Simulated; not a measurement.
A set of 12 reactions (group exchange), with CCSD(T)/CBS values in kJ/mol:

```json
{"reaction": "`C[S][SnH2][Cl]` + `CC#N` → `N#[C][SnH2][Cl]` + `CSC`", "ΔE": "83.6"}
{"reaction": "`CCCCCCCC` + `C=O` → `CCCC=O` + `CCCCC`", "ΔE": "-35.3"}
{"reaction": "`[Cl][GeH]([Cl])[Cl]` + CH₄ → `[CH3][GeH]([Cl])[Cl]` + HCl", "ΔE": "67.3"}
{"reaction": "`C[S][SnH2][Cl]` + CH₄ → `C[S][SnH2][CH3]` + HCl", "ΔE": "115.6"}
{"reaction": "`ClBCl` + `[OH][InH][OH]` → `[OH][InH][B](Cl)Cl` + H₂O", "ΔE": "38.7"}
{"reaction": "`C[Se][GeH3]` + `C=C` → `C=C[Se][GeH3]` + CH₄", "ΔE": "-16.1"}
{"reaction": "`C[Si](O)(Cl)Br` + SiH₄ → `O[Si]([SiH3])(Cl)Br` + CH₄", "ΔE": "10.8"}
{"reaction": "`OC[SiH]1C[SiH2]1` + `[CH3][GaH2]` → `[CH3][GaH][CH2]O` + `C1[SiH2][SiH2]1`", "ΔE": "-18.9"}
{"reaction": "`CCB(F)F` + CH₄ → `CCB(C)F` + H–F", "ΔE": "151.4"}
{"reaction": "`C[Se][GeH3]` + `[F][GaH2]` → `C[Se][GaH][F]` + GeH₄", "ΔE": "-56.1"}
{"reaction": "`C#CBF` + `C=CC` → `C#C/C=C/C` + `BF`", "ΔE": "53.8"}
{"reaction": "`CCB(F)F` + `c1ccccc1` → `FB(F)c1ccccc1` + `CC`", "ΔE": "-18.3"}
```

Isolated molecules relaxed with PBE0-D4/def2-TZVP; ΔE leaves out vibrations. CCSD(T)/CBS is the MP2 limit (def2-TZVPP, def2-QZVPP) plus CCSD(T) − MP2 in def2-TZVPP, frozen cores. This one scheme is used for every species. DFT in def2-TZVPP. B3LYP here is the variant with VWN-RPA as its local correlation; programs differ in this. Elements past krypton have def2 core potentials. For Br, Ga, Ge, In, Se, Sn outer-core shells are correlated without core-valence functions, which leaves a few kJ/mol of doubt a bond. Scalar relativity is left out up to krypton. Each species was taken in one conformer, which may not be the lowest. Close contacts that the SMILES don't draw, and that count in the energies: H···Si 1.64 Å in `OC[SiH]1C[SiH2]1`.

**Question.** Give the mean, mean absolute and largest difference (level minus CCSD(T)/CBS, kJ/mol) for: PBE0-D4, ωB97M-V, B2PLYP, PBE, r2SCAN, PBE0, B3LYP, HF/def2-TZVPP, MP2/def2-TZVPP, SCS-MP2/def2-TZVPP, HF/def2-QZVPP, SCS-MP2/def2-QZVPP, MP2/CBS(def2), CCSD/CBS(def2). (Estimate.)

**Answer.** The calculation gave: 
```json
{"level": "PBE0-D4", "mean": "-0.2", "mean absolute": "5.4", "largest": "10.6"}
{"level": "ωB97M-V", "mean": "3.5", "mean absolute": "4.2", "largest": "16.7"}
{"level": "B2PLYP", "mean": "2.1", "mean absolute": "4.1", "largest": "11.5"}
{"level": "PBE", "mean": "-0.5", "mean absolute": "5.7", "largest": "-12.2"}
{"level": "r2SCAN", "mean": "1.7", "mean absolute": "5.9", "largest": "-12.2"}
{"level": "PBE0", "mean": "0.2", "mean absolute": "4.7", "largest": "-10.5"}
{"level": "B3LYP", "mean": "2.7", "mean absolute": "5.4", "largest": "13.9"}
{"level": "HF/def2-TZVPP", "mean": "6.6", "mean absolute": "10.6", "largest": "24.8"}
{"level": "MP2/def2-TZVPP", "mean": "-0.4", "mean absolute": "3.0", "largest": "6.4"}
{"level": "SCS-MP2/def2-TZVPP", "mean": "0.8", "mean absolute": "4.1", "largest": "-7.5"}
{"level": "HF/def2-QZVPP", "mean": "7.0", "mean absolute": "10.8", "largest": "24.9"}
{"level": "SCS-MP2/def2-QZVPP", "mean": "1.1", "mean absolute": "3.6", "largest": "7.1"}
{"level": "MP2/CBS(def2)", "mean": "-0.1", "mean absolute": "2.7", "largest": "-5.0"}
{"level": "CCSD/CBS(def2)", "mean": "0.7", "mean absolute": "1.4", "largest": "-3.3"}
```

The largest T1 diagnostic in the set is 0.017, for `[OH][InH][OH]` (customary mark 0.02).

CCSD(T)/CBS is a level of theory with its own doubt, and the functionals carry their triple-zeta basis error, so these figures describe this set and don't rank the functionals.

Wall times of runs on species here (2 to 26 atoms): PBE0-D4/def2-TZVPP single point (40 runs), 0.15 to 13 s each on 2 to 6 threads, plus one NVIDIA H100 GPU for 3 of the runs; B97M-V/def2-TZVPP single point (38 runs), 0.45 to 20 s each on 2 to 6 threads, plus one NVIDIA H100 GPU for 3 of the runs; CCSD(T)/def2-QZVPP single point (14 runs), 0.75 s to 4.8 min each on 2 to 4 threads, plus one NVIDIA H100 GPU for 4 of the runs; PBE0-D4/def2-TZVP relaxation (40 runs), 0.65 s to 4.6 min each on 2 to 6 threads, plus one NVIDIA H100 GPU for 3 of the runs; CCSD(T)/def2-TZVPP single point (40 runs), 0.25 s to 6.8 min each on 2 to 6 threads, plus one NVIDIA H100 GPU for 4 of the runs; PBE0-D4/def2-TZVP vibrational analysis (35 runs), 0.8 s to 5.9 min each on 2 to 4 threads, plus one NVIDIA H100 GPU for one of the runs. They ran on various AMD EPYC, Arm Neoverse and Intel Xeon processors (where recorded). Some hosts and some GPUs were shared with other jobs. The program was a development build.
